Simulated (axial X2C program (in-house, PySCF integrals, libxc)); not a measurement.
# CmAt: from Re and ωe to a spectrum

A bond curve at the PBE0 level, with spin–orbit coupling, was computed with an axial X2C code built on PySCF integrals (basis Cm dyall-cv3z [15s17p11d8f4g], At dyall-cv3z [12s14p10d5f1g] (cores contracted in-house)) for the state Ω = 7/2 (⟨Sz⟩ = 3.39, ⟨Lz⟩ = 0.11 at PBE0). Its fit gives Re = 2.9547 Å, ωe = 127.5 cm⁻¹, ωexe = 0.178 cm⁻¹ and αe = 3.352e-05 cm⁻¹; the masses are 247.0703 and 209.9871 u. Two-component means X2C with spin–orbit coupling and atomic mean-field Coulomb and Gaunt terms.

(1) Find the reduced mass, Be and the force constant.

(2) The dipole moment p changes by 4.02 D/Å at Re. What harmonic infrared intensity follows?

(3) Estimate De from a Morse curve and compare with the computed well depth of 2.734 eV to Cm + At.

(4) Where do the fundamental and the first overtone lie?

(5) Estimate the centrifugal constant by the Kratzer relation.

One determinant describes the state; a PBE0 search over occupations chose it and may have missed a lower one. De is counted from the lowest determinant-based energies of the atoms at the same level, without counterpoise correction. Density functionals use the spin component along the axis (collinear). Without a current term, density functionals place determinants with orbital angular momentum somewhat too high. With several unpaired electrons one determinant need not be a pure state. This is the top spin component of a Σ state; components of lower Ω are not single determinants and can lie lower. PBE0 can misorder states that lie within some tenths of an eV, so this need not be the ground state of the molecule. The nearest other 2c determinant of the search, Ω = 5/2, lies 0.36 eV up at the distance of the search.

Answers

(1) From the PBE0 values: μ = 113.5122 u. Be = 16.8576/(μ Re²) = 0.01701 cm⁻¹. k = 5.8918×10⁻⁷ μ ωe² = 1.09 mdyn/Å.

(2) I = 42.256 × (dp/dR)²/μ = 6 km/mol.

(3) De(Morse) = ωe²/(4ωexe) = 2.831 eV against 2.734 eV computed, a ratio of 1.04. For De the Morse form works well here.

(4) ν(1←0) = ωe − 2ωexe = 127.1 cm⁻¹; ν(2←0) = 2ωe − 6ωexe = 253.9 cm⁻¹.

(5) D = 4Be³/ωe² = 1.21e-09 cm⁻¹.

The calculation behind this (2 atoms in its input) took 45 s of wall time on 2 threads of Arm Neoverse V2. The host was shared, so the time is rough.
